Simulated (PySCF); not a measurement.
Isomers of C9H13F, from PySCF 2.14.0, PBE0-D3(BJ)/def2-SVP geometry optimisation, gas phase. One conformer each, no zero-point energy, no frequencies.

**Question.** Which is lowest in electronic energy at this level?
A. `[CH2:1]=[CH:2][C@@H:3]1[CH2:4][C@H:5]2[CH2:6][CH2:7][C@H:8]2[C@H:9]1[F:10]` with C1–C2–C3–C4 -125°, C2–C3–C4–C5 -163°, C3–C4–C5–C6 -72°, C4–C5–C6–C7 108°, C5–C6–C7–C8 0°: A = 2188, B = 1060, C = 861.0 MHz, dipole 1.78 D
B. `[CH2:1]=[CH:2][CH2:3][C@@H:4]1[CH2:5][C@@H:6]1/[CH:7]=[CH:8]\[CH2:9][F:10]` with C1–C2–C3–C4 -120°, C2–C3–C4–C5 -87°, C5–C6–C7–C8 161°, C7–C8–C9–F10 -175°: A = 2983, B = 468.5, C = 434.8 MHz, dipole 2.00 D
C. `[F:1][C:2]1=[C:3]=[CH:4][CH2:5][CH2:6][CH2:7][CH2:8][CH2:9][CH2:10]1` with C3–C4–C5–C6 66°, C4–C5–C6–C7 -58°, C5–C6–C7–C8 95°, C6–C7–C8–C9 -141°: A = 1751, B = 1132, C = 781.9 MHz, dipole 2.08 D
D. `[CH3:1]/[C:2]1=[CH:3]/[CH2:4][C@H:5]([F:6])/[CH:7]=[CH:8]\[CH2:9][CH2:10]1` with C2–C3–C4–C5 -78°, C3–C4–C5–F6 -145°, C4–C5–C7–C8 -60°, C7–C8–C9–C10 58°: A = 2020, B = 1004, C = 729.5 MHz, dipole 2.29 D
E. `[CH2:1]=[CH:2]/[C:3](=[CH:4]\[CH2:5][F:6])[C:7](=[CH2:8])[CH2:9][CH3:10]` with C1–C2–C3–C4 -161°, C3–C4–C5–F6 -169°, C2–C3–C7–C8 43°, C3–C7–C9–C10 65°: A = 1544, B = 842.5, C = 656.2 MHz, dipole 1.61 D
F. `[CH2:1]=[CH:2][C:3]1=[CH:4][C@@H:5]([F:6])[C@@H:7]([CH2:8][CH3:9])[CH2:10]1` with C1–C2–C3–C4 -178°, C5–C7–C8–C9 -177°, C3–C4–C5–F6 -102°, C4–C5–C7–C8 -151°, C5–C7–C10–C3 22°, C2–C3–C10–C7 168°: A = 1918, B = 911.9, C = 666.5 MHz, dipole 1.73 D

**Answer.** F. That is `C=CC1=C[C@@H](F)[C@@H](CC)C1`, 6.0 kcal/mol below the next.

| SMILES | mapped SMILES | E (Eh) | relative (kcal/mol) | relative (kJ/mol) | dipole (D) |
| --- | --- | --- | --- | --- | --- |
| C=CC1=C[C@@H](F)[C@@H](CC)C1 | [CH2:1]=[CH:2][C:3]1=[CH:4][C@@H:5]([F:6])[C@@H:7]([CH2:8][CH3:9])[CH2:10]1 | -449.77033 | 0.0 | 0.0 | 1.73 |
| C=C[C@@H]1C[C@H]2CC[C@H]2[C@H]1F | [CH2:1]=[CH:2][C@@H:3]1[CH2:4][C@H:5]2[CH2:6][CH2:7][C@H:8]2[C@H:9]1[F:10] | -449.76082 | 6.0 | 25.0 | 1.78 |
| C/C1=C/C[C@H](F)/C=C\CC1 | [CH3:1]/[C:2]1=[CH:3]/[CH2:4][C@H:5]([F:6])/[CH:7]=[CH:8]\[CH2:9][CH2:10]1 | -449.75818 | 7.6 | 31.9 | 2.29 |
| FC1=C=CCCCCCC1 | [F:1][C:2]1=[C:3]=[CH:4][CH2:5][CH2:6][CH2:7][CH2:8][CH2:9][CH2:10]1 | -449.73259 | 23.7 | 99.1 | 2.08 |
| C=C/C(=C\CF)C(=C)CC | [CH2:1]=[CH:2]/[C:3](=[CH:4]\[CH2:5][F:6])[C:7](=[CH2:8])[CH2:9][CH3:10] | -449.72377 | 29.2 | 122.3 | 1.61 |
| C=CC[C@@H]1C[C@@H]1/C=C\CF | [CH2:1]=[CH:2][CH2:3][C@@H:4]1[CH2:5][C@@H:6]1/[CH:7]=[CH:8]\[CH2:9][F:10] | -449.71316 | 35.9 | 150.1 | 2.00 |

As drawn, the highest has a three-membered ring, which the lowest lacks.

Run times: 6 timed runs behind this (PBE0-D3(BJ)/def2-SVP geometry optimisation; inputs of 23 atoms) took 91 s to 13 min of wall time each (median 3.6 min), on one thread of Arm Neoverse V1 or Intel Xeon Platinum 8488C (where recorded). Some hosts were shared with other jobs.
